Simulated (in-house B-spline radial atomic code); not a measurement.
Inner levels of nobelium as electrons are removed. A shift is the extra binding of the orbital against the neutral atom ([Rn] 5f14 7s2). The density at the nucleus is averaged over the nuclear charge. Computed with a B-spline radial code for spherical atoms: Dirac-Hartree-Fock, average of the configuration, finite nuclei.

```tsv
ion	configuration	shift of 3p3/2 (eV)	shift of 4p1/2 (eV)	shift of 1s1/2 (eV)	radius of 3p3/2 (bohr)	radius of 4p1/2 (bohr)	radius of 1s1/2 (bohr)	Σ<r²> (bohr²)	change of density at nucleus (bohr⁻³)
No18+	[Xe] 4f14 5d10 5f4 6s2	400.29	395.53	398.47	0.13766	0.26642	0.01162	16.937	4798.6
No19+	[Xe] 4f14 5d10 5f3 6s2	435	429.38	432.3	0.13765	0.26635	0.01162	16.028	5453.2
No20+	[Xe] 4f14 5d10 5f2 6s2	?	?	?	?	?	?	?	?
No21+	[Xe] 4f14 5d10 5f1 6s2	507.3	499.69	502.76	0.13764	0.26619	0.01162	14.345	6843.5
No22+	[Xe] 4f14 5d10 6s2	544.86	536.12	539.37	0.13763	0.2661	0.01162	13.562	7579
No23+	[Xe] 4f14 5d10 6s1	575.24	565.8	571.41	0.13763	0.26605	0.01162	12.437	1530.8
No24+	[Xe] 4f14 5d10	606.08	595.92	604	0.13762	0.266	0.01162	11.344	-4773.8
No25+	[Xe] 4f14 5d9	648.84	636.86	648.55	0.1376	0.2659	0.01162	10.758	-4088.9
No26+	[Xe] 4f14 5d8	692.27	678.39	693.89	0.13759	0.2658	0.01162	10.188	-3381.1
No27+	[Xe] 4f14 5d7	736.39	720.51	740.02	0.13757	0.26569	0.01162	9.6355	-2650.4
No28+	[Xe] 4f14 5d6	?	?	?	?	?	?	?	?
No29+	[Xe] 4f14 5d5	826.63	806.47	834.62	0.13752	0.26545	0.01162	8.5758	-1121.2
No30+	[Xe] 4f14 5d4	?	?	?	?	?	?	?	?
No31+	[Xe] 4f14 5d3	919.53	894.71	932.33	0.13748	0.2652	0.01162	7.5731	498.8
No32+	[Xe] 4f14 5d2	966.96	939.66	982.35	0.13745	0.26506	0.01162	7.0917	1342.6
No33+	[Xe] 4f14 5d1	1015.05	985.17	1033.13	0.13743	0.26492	0.01162	6.6228	2209.1
No34+	[Xe] 4f14	1063.79	1031.23	1084.69	0.1374	0.26477	0.01162	6.166	3097.9
No35+	[Kr] 4d10 4f14 5s2 5p5	1115.7	1080.08	1143.09	0.13739	0.26484	0.01162	5.7767	3152.7
```

Problem. Fill in the row of No20+.

Solution. shift of 3p3/2 (eV): 470.67; shift of 4p1/2 (eV): 464.1; shift of 1s1/2 (eV): 467.07; radius of 3p3/2 (bohr): 0.13765; radius of 4p1/2 (bohr): 0.26627; radius of 1s1/2 (bohr): 0.01162; Σ<r²> (bohr²): 15.166; change of density at nucleus (bohr⁻³): 6134.8.

Problem. Fill in the row of No28+.

Solution. shift of 3p3/2 (eV): 781.17; shift of 4p1/2 (eV): 763.2; shift of 1s1/2 (eV): 786.93; radius of 3p3/2 (bohr): 0.13755; radius of 4p1/2 (bohr): 0.26557; radius of 1s1/2 (bohr): 0.01162; Σ<r²> (bohr²): 9.0982; change of density at nucleus (bohr⁻³): -1897.2.

Problem. Fill in the row of No30+.

Solution. shift of 3p3/2 (eV): 872.75; shift of 4p1/2 (eV): 850.31; shift of 1s1/2 (eV): 883.09; radius of 3p3/2 (bohr): 0.1375; radius of 4p1/2 (bohr): 0.26533; radius of 1s1/2 (bohr): 0.01162; Σ<r²> (bohr²): 8.0676; change of density at nucleus (bohr⁻³): -322.5.

Time and hardware: 19 timed runs behind this took 0.93 to 2.5 s of wall time each (median 1.2 s), on one thread (processor not recorded).
